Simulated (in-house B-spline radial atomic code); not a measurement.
Configurations of neutral mendelevium, with energies counted from [Rn] 5f13 7s2. Level of theory: Dirac-Hartree-Fock, average of configuration, Fermi nucleus of rms radius 5.89206 fm; calculated with a B-spline radial code for spherical atoms. Energies include first-order Breit, QED and recoil terms.

Occupations are held fixed; configurations that lie above the ionisation limit could autoionise.

```csv
configuration,E - E(ref) (eV),highest orbital,its <r> (bohr)
[Rn] 5f13 6d1 7s1,3.1285,6d5/2,4.949
[Rn] 5f13 7s1 11d1,5.1535,11d5/2,81
[Rn] 5f12 6g1 7s2,8.0327,6g9/2,43.99
[Xe] 4f14 5d10 5f13 6s2 6p5 7s2 10s1,30.992,10s1/2,31.38
[Xe] 4f14 5d10 5f13 6s2 6p5 7s2 10d1,31.304,10d5/2,57.1
[Xe] 4f14 5d9 5f13 6s2 6p6 6g1 7s2,155.07,6g9/2,44
```

**Question.** Order these further configurations by energy, lowest first.
A. [Rn] 5f13 7s1 11p1
B. [Rn] 5f13 5g1 7s1
C. [Rn] 5f12 7s2 7p1
D. [Xe] 4f14 5d9 5f13 6s2 6p6 7s2 8s1
E. [Rn] 5f12 7s2 9p1

**Answer.** C (4.6857 eV), B (4.8528 eV), A (5.0463 eV), E (7.6054 eV), D (153.28 eV).

**Question.** How far above the reference does [Rn] 5f12 7s2 10p1 lie?

**Answer.** 7.8922 eV; its least bound orbital is 10p3/2 with <r> = 39.39 bohr.

**Question.** How far above the reference does [Rn] 5f13 6g1 7s1 lie?

**Answer.** 5.0191 eV; its least bound orbital is 6g9/2 with <r> = 44 bohr.

Timing: 14 timed runs behind this took 1.4 to 8.1 s of wall time each (median 5.8 s), on one thread (processor not recorded).
